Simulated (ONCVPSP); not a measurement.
# Np: excitation energies, all-electron against ONCV

Np, optimised norm-conserving Vanderbilt (ONCV), made with ONCVPSP 4.0.1 (PBEsol, fully relativistic). Core [Xe] 4f14 5d10, reference 5f4 6s2 6p6 6d1 7s1 (charge +1). Waves: 6s+7s: rc 2.65 bohr, ncon 4, nbas 8, qcut 3.5 1/bohr, 2 projectors; 6p: rc 2.70 bohr, ncon 5, nbas 8, qcut 5.2 1/bohr, 2 projectors, debl 1.1 Ha; 6d: rc 3.20 bohr, ncon 4, nbas 8, qcut 4.6 1/bohr, 1 projector; 5f: rc 1.75 bohr, ncon 3, nbas 8, qcut 9.5 1/bohr, 1 projector. Local part: polynomial inside 1.30 bohr (lpopt 4, dvloc0 -1 Ha). Core correction: polynomial model core, fcfact 0.6.

Open shells are filled in proportion to 2j + 1.

Energies are relative to the spin-unpolarised reference configuration 5f4 6s2 6p6 6d1 7s1; without spin polarisation the order of configurations can differ from experiment.

**Question.** Give the all-electron excitation energy and the error of the potential for: 5f4 6s2 6p6 6d1 7s2; 5f4 6s2 6p6 6d1 7s0; 5f4 6s2 6p6 6d0 7s0; 5f4 6s2 6p6 6d1.5 7s1.5.

**Answer.**

```csv
valence configuration,charge,ΔE all-electron (eV),error AE − PS (meV)
5f4 6s2 6p6 6d1 7s2,0,-6.865,-1.6
5f4 6s2 6p6 6d1 7s0,+2,12.241,-2.3
5f4 6s2 6p6 6d0 7s0,+3,30.532,-4.7
5f4 6s2 6p6 6d1.5 7s1.5,0,-5.828,+0.2
```

Note: ghosts flagged at negative energy: s at -21.7 eV; GHOST(+) flagged for p3/2 at 61.8 eV, p1/2 at 85.6 eV. A true bound ghost makes a file unfit for plane-wave use.

The ONCVPSP run behind this needed 10 s of wall time on one thread (processor not recorded).
